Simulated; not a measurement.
The gradient vanishes at this geometry of TiCl4.

```xyz
5

Ti     0.0000     0.0000     0.0000
Cl     2.2261     0.0000     0.0000
Cl     0.0000     2.2261     0.0000
Cl    -2.2261     0.0000     0.0000
Cl     0.0000    -2.2261     0.0000
```
Charge 0, spin multiplicity 1.

Problem. Minimum or saddle, according to PBE0/def2-TZVP, restricted as run?

Solution. First-order saddle, 119i cm⁻¹. Vibrational wavenumbers (cm⁻¹): 119i, 89, 168, 168, 210, 305, 377, 464, 464. The lowest imaginary mode moves mainly Cl2, Cl3, Cl4, Cl5. Stepping along it and relaxing lowers the energy by 55.3 kcal/mol: the bonds are kept, in a shape that is tetrahedral (that point against this one: Cl–Ti 2.16 against 2.23 Å; sorted bond angles differing by up to 71°), and the point group is then Td (minimum).
